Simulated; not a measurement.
Results of a calculation; reference values are marked as such.
Co I, configuration [Ar] 3d7 4s2. Level of theory: non-relativistic Kohn-Sham, TPSS, spin-polarised, spherical densities, point nucleus; open shells are filled with parallel spins first; meta-GGA in the generalised Kohn-Sham scheme (a radial shooting solver on a logarithmic mesh with Libxc functionals).

Local quantities along the radius. ELF = 1/(1 + alpha^2) is the electron localisation function; alpha = (tau - tau_W)/tau_unif compares the Pauli kinetic energy density with that of the uniform gas (summed over spins); s = |grad rho|/(2 (3 pi^2)^(1/3) rho^(4/3)) is the reduced gradient.

r (bohr)    ELF    alpha       s
0.002154  1.000  0.01489  0.3821
0.002873  1.000  0.01569  0.3871
0.003832  1.000  0.01682  0.3937
0.005111  1.000  0.01847  0.4027
0.006817  1.000  0.02092  0.4149
0.009092  0.999  0.02472  0.4317
0.01213   0.999  0.03091  0.4549
0.01617   0.998  0.04167  0.4872
0.02174   0.996  0.06288  0.5338
0.029     0.989   0.1070  0.5969
0.03868   0.957   0.2128  0.6795
0.05159   0.807   0.4898  0.7626
0.06881   0.444    1.119  0.7513
0.09178   0.278    1.611  0.5131
0.1224    0.467    1.068  0.3001
0.1633    0.753   0.5727  0.3470
0.2178    0.816   0.4746  0.5322
0.2904    0.559   0.8878  0.7563
0.3874    0.181    2.124  0.5734
0.5167    0.446    1.115  0.2094
0.6891    0.764   0.5564  0.3596
0.9191    0.740   0.5928  0.6111
1.226     0.480    1.041  0.9021
1.635     0.204    1.973   1.057
2.198     0.233    1.813  0.9551
2.932     0.526   0.9496   1.132
3.91      0.748   0.5806   1.841
5.215     0.796   0.5058   3.408
6.956     0.703   0.6502   7.747
9.278     0.321    1.453   23.25

On this mesh the ELF has minima near r = 0.092, 0.39, 1.9 bohr, which separate the shells, and maxima near 0.22 (0.82), 0.80 (0.78), 5.2 (0.80).

Timing: the run behind this needed 0.17 s of wall time on one thread of AMD EPYC 7R43. The host was shared, so the time is rough.
